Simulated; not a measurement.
Total energies of Al(CN)3 (AlC₃N₃) from the program at PBE-D4/def2-TZVP, gas phase (1 Eh = 27.2114 eV = 2625.5 kJ/mol). The reference geometry is relaxed at PBE-D4/def2-SVP.

```csv
state,geometry,energy (Eh)
charge 0 singlet,reference,-520.64624
charge 1 doublet,reference,-520.20955
free Al atom (doublet),–,-242.22759
free C atom (triplet),–,-37.79597
free N atom (quartet),–,-54.53214
```

(1) Work out the vertical ionisation energy to the doublet.

(2) What is the binding energy per atom against free atoms?

(1) E(charge 1 doublet) − E(charge 0 singlet) = -520.20955 − (-520.64624) = 0.43669 Eh = 11.88 eV. For comparison, −ε of the highest occupied level is 9.22 eV at this level, 2.66 eV less.

(2) Atoms: 1 × (-242.22759) + 3 × (-37.79597) + 3 × (-54.53214) = -519.21192 Eh. Binding: -519.21192 − (-520.64624) = 1.43432 Eh = 39.03 eV, or 5.58 eV for each of 7 atoms (no zero-point energy, no counterpoise term).

At PBE-D4/def2-TZVP the gap within one spin of the charge 1 doublet nearly closes, so an electron or hole may be smeared out by delocalisation error.

Of two timed runs behind this (PBE-D4/def2-TZVP single point; inputs of 7 atoms), the shorter took 2.1 s of wall time and the longer 17 s, on 4 threads of Arm Neoverse V1. Launch command: `dft run in.yaml --threads 4 --pin off --events-out ev --progress --plain --max-ram 4787MiB`. The hosts were shared with other jobs. The program was a development build.
